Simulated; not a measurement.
F₂GeH₄Si, SMILES `F[SiH](F)[GeH3]`. Charge 0, multiplicity 1.

Z-matrix (Å, degrees):
```
Si
F 1 1.592
Ge 1 2.377 2 109.5
F 1 1.592 2 107.0 3 118.6
H 1 1.481 2 107.4 3 -126.4
H 3 1.536 1 109.5 2 179.0
H 3 1.536 1 109.5 2 -61.7
H 3 1.535 1 110.3 2 58.6
```

(1) List the harmonic frequencies (cm⁻¹, unscaled) at PBE0-D4/def2-TZVP. (Best estimate.)

(2) Is this a minimum?

(3) Give the ideal-gas thermochemistry at 298.15 K and 1 bar (rigid rotor, harmonic oscillator; point group Cs, symmetry number 1).

(4) And at 400, 500, 600, 800 and 1000 K?

(5) Rotational constants (cm⁻¹)?

Answers

(1) The calculation gave: 75, 138, 181, 301, 362, 457, 489, 772, 815, 831, 873, 877, 890, 945, 2155, 2163, 2168, 2241.

(2) Yes, all 18 modes are real.

(3) Zero-point energy 100.1 kJ/mol; H(298) − E = 119.8 kJ/mol; entropy 345.2 J/(mol·K), of which translation 170.7, rotation 114.5, vibration 60.0; G(298) − E = 16.9 kJ/mol. Modes under 100 cm⁻¹ are hindered rotations or soft bends, so the harmonic entropy is rough.

(4) 
| T (K) | H − E (kJ/mol) | S (J/mol/K) | G − E (kJ/mol) |
| --- | --- | --- | --- |
| 400 | 130.7 | 376.5 | -19.9 |
| 500 | 142.8 | 403.3 | -58.9 |
| 600 | 155.8 | 427.1 | -100.4 |
| 800 | 184.2 | 467.9 | -190.1 |
| 1000 | 214.9 | 502.0 | -287.1 |

(5) 0.2125, 0.05835, 0.04952.

Wall times of runs on this molecule (8 atoms): PBE0-D4/def2-TZVP relaxation, 8.5 s; PBE0-D4/def2-TZVP vibrational analysis, 43 s. They ran on 4 threads of Intel Xeon Platinum 8581C. The hosts were shared, and the program was a development build.
